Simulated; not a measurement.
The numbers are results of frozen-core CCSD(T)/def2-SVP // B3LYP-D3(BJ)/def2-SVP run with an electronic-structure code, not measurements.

Input:
```yaml
crystal:
  periodic: [false, false, false]
  atoms:
    - { symbol: N, position_ang: [0.058674, 0.743107, 1.361272] }
    - { symbol: B, position_ang: [0.053245, 0.862675, -1.365139] }
    - { symbol: B, position_ang: [0.043828, -0.898268, 1.479306] }
    - { symbol: B, position_ang: [0.052148, -0.911043, -1.342259] }
    - { symbol: B, position_ang: [0.932463, 1.40242, 0.088267] }
    - { symbol: N, position_ang: [0.841912, -1.299954, 0.100052] }
    - { symbol: B, position_ang: [-0.830426, 1.392319, 0.079419] }
    - { symbol: B, position_ang: [-0.828445, -1.466656, 0.080172] }
    - { symbol: B, position_ang: [1.450243, -0.025489, 0.945151] }
    - { symbol: B, position_ang: [1.484257, -0.037718, -0.799063] }
    - { symbol: B, position_ang: [-1.379239, -0.027412, 0.969572] }
    - { symbol: B, position_ang: [-1.395778, -0.032496, -0.813254] }
    - { symbol: H, position_ang: [0.07875, 1.497842, -2.378365] }
    - { symbol: H, position_ang: [0.199988, -1.472455, 2.507874] }
    - { symbol: H, position_ang: [0.177042, -1.672473, -2.251554] }
    - { symbol: H, position_ang: [1.532976, 2.413755, 0.282707] }
    - { symbol: H, position_ang: [-1.393534, 2.424704, 0.27765] }
    - { symbol: H, position_ang: [-1.284223, -2.567504, 0.120618] }
    - { symbol: H, position_ang: [2.380049, -0.122812, 1.678649] }
    - { symbol: H, position_ang: [2.536814, -0.205566, -1.33312] }
    - { symbol: H, position_ang: [-2.287409, 0.051171, 1.737883] }
    - { symbol: H, position_ang: [-2.423133, -0.048152, -1.425635] }
basis:
  gaussian: { orbitals: def2-SVP }
correlation:
  method: ccsd_t
```

Output:

```
Functional definition: HF
2230 factors; integrals over basis functions are off by at most 1.0e-3 eV
mean field evaluation 1: about -9825.1649 eV, gradient 3.9e1 eV
mean field evaluation 2: about -9825.4520 eV, gradient 3.9e1 eV
mean field evaluation 4: about -9831.4431 eV, gradient 7.1e0 eV
mean field evaluation 8: about -9831.5939 eV, gradient 4.8e-4 eV
mean field evaluation 16: about -9831.2950 eV, gradient 2.5e-1 eV
mean field -9831.59386771 eV, -361.3044105447 hartree, gradient 4.5e-6 eV, S^2 0.000000; 0 other end points of the search recorded, 0 dependent functions left out
12 core orbitals not correlated
reference -9831.59386771 eV, -361.3044105447 hartree; 25, 25 occupied and 181, 181 virtual orbitals, 2230 factors
second order -35.86240599 eV of doubles, -0.00000000 eV of singles
cycle   1  -35.62269319 eV  change    2.4e-1 eV  update   1.7e-1
cycle   2  -36.82523612 eV  change    -1.2e0 eV  update   4.8e-2
cycle   3  -37.03459567 eV  change   -2.1e-1 eV  update   1.9e-2
cycle   4  -37.01963096 eV  change    1.5e-2 eV  update   4.3e-3
cycle   5  -37.02026851 eV  change   -6.4e-4 eV  update   2.2e-3
cycle   6  -37.02066528 eV  change   -4.0e-4 eV  update   6.8e-4
cycle   7  -37.01995541 eV  change    7.1e-4 eV  update   2.7e-4
cycle   8  -37.01994542 eV  change    1.0e-5 eV  update   8.5e-5
cycle   9  -37.02000054 eV  change   -5.5e-5 eV  update   3.2e-5
perturbative correction -1.90226058 eV, -0.0699067868 hartree
Total energy: -9870.51612883 eV, -362.7347772584 hartree
```

Cost: about 4 core-minutes (a rough figure).
